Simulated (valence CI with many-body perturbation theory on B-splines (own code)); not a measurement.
# Basis-set convergence for Hs103+

Computed by valence CI with perturbative core correlation (CI+MBPT): three valence electrons over a frozen Dirac-Fock core [He], a basis of 9 s, 9 p, 8 d, 6 f, 3 g, 1 h functions for each j, with the one-electron correlation potential Σ1 (screened to all orders), the two-electron term Σ2, the three-electron term Σ3, Breit, model QED; selected single and double excitations, second order for the rest, scaled by the run's own slope (own B-spline code, finite nucleus).

The last digits are not significant, and no measured levels were compared; by estimate large intervals hold to a few tenths of a per cent, small ones and those within an open d or f shell to about a per cent.

The reference run has the lowest level (2s^2 2p1/2) J=1/2 and an ionisation energy of 48095.2 eV. Its largest variational space holds 9003 state functions.

Levels are named by their leading jj configuration (3d3/2^4 stands for four electrons in 3d with j = 3/2), which in mixed levels can hold well under half, so a name can repeat and another be missing. Letters in brackets count levels of one name in rising energy.

Changed runs:
A. basis 6 s, 6 p, 5 d, 3 f, 1 g
B. basis 5 s, 5 p, 4 d, 2 f

Excitation energies of the reference run in Ry, and shifts in cm⁻¹:

| Level | Reference | A | B |
| --- | --- | --- | --- |
| (2s 2p1/2^2) J=1/2 | 37.8 | -306 | -1072 |
| (2s^2 2p3/2) J=3/2 | 686.8 | +658 | +504 |
| (2s 2p1/2 2p3/2) J=3/2 [a] | 712.0 | +341 | -555 |
| (2s 2p1/2 2p3/2) J=5/2 | 714.8 | +1339 | +926 |
| (2s 2p1/2 2p3/2) J=3/2 [b] | 725.2 | +1008 | +727 |
| (2s 2p1/2 2p3/2) J=1/2 | 725.6 | +975 | +451 |
| (2p1/2^2 2p3/2) J=3/2 | 763.3 | -40 | -1117 |
| (2s 2p3/2^2) J=5/2 | 1400.9 | +1224 | +407 |
| (2s 2p3/2^2) J=1/2 | 1415.2 | +933 | +264 |
| (2s 2p3/2^2) J=3/2 | 1415.3 | +1248 | +761 |
| (2p1/2 2p3/2^2) J=3/2 | 1443.0 | +798 | -341 |
| (2p1/2 2p3/2^2) J=5/2 | 1443.9 | +1242 | +534 |
| Ionisation energy (eV) | 48095.2 | +0.1 | +0.027 |

Run times: 3 timed runs behind this needed 5.3 to 11 s of wall time each, on one thread of Arm Neoverse V1. The hosts were shared, so the times are rough.
